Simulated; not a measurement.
Isolated molecules relaxed with PBE0-D4/def2-TZVP; ΔE leaves out vibrations. CCSD(T)/CBS is the MP2 limit (def2-TZVPP, def2-QZVPP) plus CCSD(T) − MP2 in def2-TZVPP, frozen cores. This one scheme is used for every species. DFT in def2-TZVPP. B3LYP here is the variant with VWN-RPA as its local correlation; programs differ in this. Scalar relativity is left out up to krypton. Each species was taken in one conformer, which may not be the lowest.

`C[CH](C)[Zn][NH2]` + H₂ → `C[CH2][Zn][NH2]` + CH₄  (hydrogenolysis of a C–C bond)

```
             level  ΔE (kJ/mol)  difference from CCSD(T)/CBS
            B97M-V        -84.4                         -8.2
          B3LYP-D4        -80.0                         -3.8
               PBE        -81.0                         -4.8
              BLYP        -89.1                        -12.9
              PBE0        -83.9                         -7.7
             B3LYP        -90.0                        -13.8
           r2SCAN0        -82.6                         -6.4
         CAM-B3LYP        -88.3                        -12.1
     CCSD/def2-SVP        -78.6                         -2.4
  CCSD(T)/def2-SVP        -74.5                          1.7
SCS-MP2/def2-TZVPP        -76.9                         -0.7
   CCSD/def2-TZVPP        -81.3                         -5.1
CCSD(T)/def2-TZVPP        -76.7                         -0.5
    MP2/def2-QZVPP        -72.5                          3.7
SCS-MP2/def2-QZVPP        -76.8                         -0.6
     MP2/CBS(def2)        -72.3                          3.9
       CCSD(T)/CBS        -76.2                            0
```

Largest T1 diagnostic among the species: 0.014.

From BLYP to BHLYP (50 % exact exchange), in def2-TZVPP and without D4, ΔE moves by −3.2 kJ/mol. Leaving LDA and LC-ωPBE aside and taking each functional with its dispersion term where it has one, the values, not all of them listed here, spread over 16.3 kJ/mol, from BHLYP-D4 to revPBE-D4. LDA lies +10.0 kJ/mol from PBE without D4. The D4 term adds +10.0 kJ/mol with B3LYP and +5.5 kJ/mol with PBE0; it sums over pairs of atoms, weighted by their polarisabilities, and B3LYP, whose exchange is more repulsive, gets the larger term.

CCSD(T)/CBS has its own doubt, a few kJ/mol, so smaller differences from it don't rank the levels.

Wall-clock times of runs on species here (2 to 14 atoms): CCSD(T)/def2-SVP single point (2 runs), 0.1 to 0.2 s each on 2 threads; revPBE-D4/def2-TZVPP single point (4 runs), 0.1 to 3.6 s each on 2 to 4 threads; PBE0-D4/def2-TZVPP single point (4 runs), 0.05 to 5.5 s each on 2 to 4 threads; B3LYP-D4/def2-TZVPP single point (4 runs), 0.1 to 9 s each on 2 to 4 threads; B97M-V/def2-TZVPP single point (4 runs), 0.15 to 16 s each on 2 to 4 threads; PBE0-D4/def2-TZVP vibrational analysis (4 runs), 0.15 s to 5.1 min each on 2 to 4 threads. The processor was Arm Neoverse V1 (where recorded). Some hosts were shared with other jobs. The program was a development build.
